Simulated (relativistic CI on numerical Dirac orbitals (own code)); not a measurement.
## Electric-dipole transitions in Ra LXI

Method of calculation: Dirac-Coulomb-Breit CI, separate exchange-only KLI orbitals for each configuration, a model potential for QED, unscaled Slater integrals (own radial code, finite nucleus).

CI space (outside the closed core [Ne]): 3s2 3p6 3d10, 3s2 3p6 3d9 4s, 3s2 3p6 3d9 4p, 3s2 3p6 3d9 4d, 3s2 3p5 3d10 4s, 3s2 3p6 3d9 4f, 3s2 3p5 3d10 4p, 3s2 3p6 3d8 4s2, 3s2 3p5 3d10 4d, 3s2 3p6 3d8 4s 4p, 3s 3p6 3d10 4s, 3s2 3p6 3d9 5s, 3s2 3p5 3d10 4f, 3s2 3p6 3d8 4p2, 3s2 3p6 3d8 4s 4d, 3s2 3p6 3d9 5p, 3s2 3p5 3d9 4s2, 3s 3p6 3d10 4p, 3s2 3p6 3d8 4p 4d, 3s2 3p6 3d9 5d, 3s2 3p6 3d9 5f, 3s2 3p5 3d9 4s 4p, 3s2 3p6 3d9 5g, 3s2 3p6 3d8 4d2, 3s 3p6 3d10 4d, 3s2 3p5 3d9 4p2, 3s2 3p5 3d9 4s 4d, 3s 3p6 3d9 4s2, 3s2 3p4 3d10 4s2, 3s 3p6 3d10 4f, 3s2 3p5 3d10 5s, 3s2 3p6 3d9 6s, 3s2 3p5 3d9 4p 4d, 3s2 3p6 3d9 6p, 3s2 3p5 3d10 5p, 3s2 3p6 3d9 6d. Levels of other configurations are missing.

| λ vac (nm) | Lower | Upper | A (s⁻¹) | gf | Branching (%) |
| --- | --- | --- | --- | --- | --- |
| 0.27615 | 3s2 3p6 3d10 1S_0 [1] | 3s2 3p6 3d9 5f 1P°_1 [131] | 3.21e+14 | 1.10e+00 | 89.8 |
| 0.33383 | 3s2 3p6 3d10 1S_0 [1] | 3s2 3p5 3d10 4d 1P°_1 [70] | 2.66e+14 | 1.34e+00 | 98.5 |
| 0.35895 | 3s2 3p6 3d10 1S_0 [1] | 3s2 3p6 3d9 4f 1P°_1 [59] | 8.86e+14 | 5.13e+00 | 99.9 |
| 0.37397 | 3s2 3p6 3d10 1S_0 [1] | 3s2 3p6 3d9 4f 3D°_1 [51] | 4.92e+14 | 3.10e+00 | 99.9 |
| 0.85365 | 3s2 3p6 3d9 4d 3G_4 [19] | 3s2 3p6 3d9 5f 3H°_5 [122] | 3.41e+13 | 4.10e+00 | 92.8 |
| 0.88040 | 3s2 3p6 3d9 4d 3G_5 [23] | 3s2 3p6 3d9 5f 3H°_6 [126] | 3.68e+13 | 5.56e+00 | 99.4 |
| 0.98546 | 3s2 3p6 3d9 4f 3H°_4 [52] | 3s2 3p6 3d9 5g 3I_5 [166] | 6.42e+13 | 1.03e+01 | 96.9 |
| 0.98634 | 3s2 3p6 3d9 4f 3H°_5 [42] | 3s2 3p6 3d9 5g 3I_6 [137] | 6.40e+13 | 1.21e+01 | 96.7 |
| 0.98990 | 3s2 3p6 3d9 4f 3G°_4 [45] | 3s2 3p6 3d9 5g 3H_5 [141] | 5.38e+13 | 8.70e+00 | 81.5 |
| 0.99435 | 3s2 3p6 3d9 4f 3H°_6 [46] | 3s2 3p6 3d9 5g 3I_7 [145] | 6.54e+13 | 1.45e+01 | 99.8 |
| 0.99627 | 3s2 3p6 3d9 4f 3H°_5 [56] | 3s2 3p6 3d9 5g 3I_6 [169] | 6.52e+13 | 1.26e+01 | 99.8 |
| 0.99835 | 3s2 3p6 3d9 4f 3F°_4 [48] | 3s2 3p6 3d9 5g 3G_5 [152] | 5.39e+13 | 8.85e+00 | 82.1 |
| 0.99931 | 3s2 3p6 3d9 4f 3G°_4 [58] | 3s2 3p6 3d9 5g 3H_5 [171] | 6.04e+13 | 9.94e+00 | 92.4 |
| 1.0000 | 3s2 3p6 3d9 4f 3G°_5 [49] | 3s2 3p6 3d9 5g 3H_6 [151] | 5.85e+13 | 1.14e+01 | 89.7 |
| 2.7458 | 3s2 3p6 3d9 4p 3F°_2 [8] | 3s2 3p6 3d9 4d 3G_3 [31] | 2.83e+12 | 2.24e+00 | 98.3 |
| 2.7499 | 3s2 3p6 3d9 4p 3F°_3 [5] | 3s2 3p6 3d9 4d 3G_4 [19] | 2.81e+12 | 2.87e+00 | 98.4 |
| 3.1184 | 3s2 3p6 3d9 4s 3D_3 [2] | 3s2 3p6 3d9 4p 3D°_3 [13] | 1.17e+12 | 1.19e+00 | 56.8 |
| 3.1688 | 3s2 3p6 3d9 4s 3D_2 [7] | 3s2 3p6 3d9 4p 3F°_3 [16] | 1.98e+12 | 2.09e+00 | 99.9 |
| 3.1717 | 3s2 3p6 3d9 4s 3D_3 [2] | 3s2 3p6 3d9 4p 3F°_4 [10] | 1.96e+12 | 2.67e+00 | 100.0 |
| 5.0305 | 3s2 3p6 3d9 4p 3F°_4 [10] | 3s2 3p6 3d9 4d 3G_5 [23] | 5.88e+11 | 2.45e+00 | 99.8 |

Terms are leading LS components. Brackets give the number of a level in order of energy, since labels repeat. The list gives strong lines, with weight on those to low levels, without lines whose two gauges differ by over a factor of 2.5, among the lowest 400 of 2285 levels, so that lines to higher ones, which can be the strongest, are missing. Levels whose partners in the same complex of configurations lie outside the list can be far off, and so can their lines. Rates are taken at the computed energies, electric ones in the length gauge.

At this charge energies of transitions that change n are usually good to better than 1 %, and those within a shell (Δn = 0) to a few per cent.

LS names give the leading component of a level, which can be under half, so a name can repeat, a term be missing and a line seem to break the LS rules.

The run behind this needed 4.6 s of wall time on one thread (processor not recorded).
